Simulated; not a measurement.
Reactions of CH8OSSi2, SMILES `[SiH3]OC([SiH3])S`.

Computed with an electronic-structure code on PBE0-D4/def2-TZVP structures; ΔE is electronic, products minus reactants. CCSD(T)/CBS adds triple-zeta CCSD(T) − MP2 to the extrapolated MP2 energy (def2 sets, frozen cores). This one scheme is used for every species. Double bonds are as drawn, so ΔE can hold a change between cis and trans. Functionals use def2-TZVPP. One conformer a species, not always the lowest.

```
                                                           reaction  B2PLYP (kJ/mol)
                           `[SiH3]OC([SiH3])S` → `CO[SiH]([SiH3])S`             -124
`[SiH3]OC([SiH3])S` + `C[SiH2]N` → `C[SiH2]N[SiH3]` + `OC([SiH3])S`               46
                      `[SiH3]OC([SiH3])S` + H₂ → `[SiH3]OCS` + SiH₄              -36
                       `[SiH3]OC([SiH3])S` → `[SiH3]OCS` + `[SiH2]`              222
    `[SiH3]OC([SiH3])S` + `C/N=C\N` → `C/N=C/N[SiH3]` + `[SiH3]OCS`              -74
              `[SiH3]OC([SiH3])S` + H–F → `FC([SiH3])O[SiH3]` + H₂S               15
                           `[SiH3]OC([SiH3])S` → `C[SiH](S)O[SiH3]`             -332
    `[SiH3]OC([SiH3])S` + `O[Si]O` → `O[Si]O[SiH3]` + `OC([SiH3])S`                2
                            `[SiH3]OC([SiH3])S` → `CO[SiH2]S[SiH3]`             -183
                            `[SiH3]OC([SiH3])S` → `CS[SiH2]O[SiH3]`             -268
```

Q: Give the CCSD(T)/CBS values in the same order. (An estimate is asked.)

A: the program gave: -123, 44, -25, 231, -68, 31, -333, 4, -185, -269 kJ/mol.

Largest T1 diagnostic: 0.015, for `O[Si]O`.

Wall-clock times of runs on species here (2 to 13 atoms): PBE0-D4/def2-TZVPP single point (19 runs), 0.05 to 14 s each; PBE0-D4/def2-TZVP vibrational analysis (14 runs), 0.15 s to 10 min each. They ran on 2 to 4 threads of various AMD EPYC, Arm Neoverse and Intel Xeon processors (where recorded). Some hosts were shared, and the program was a development build.
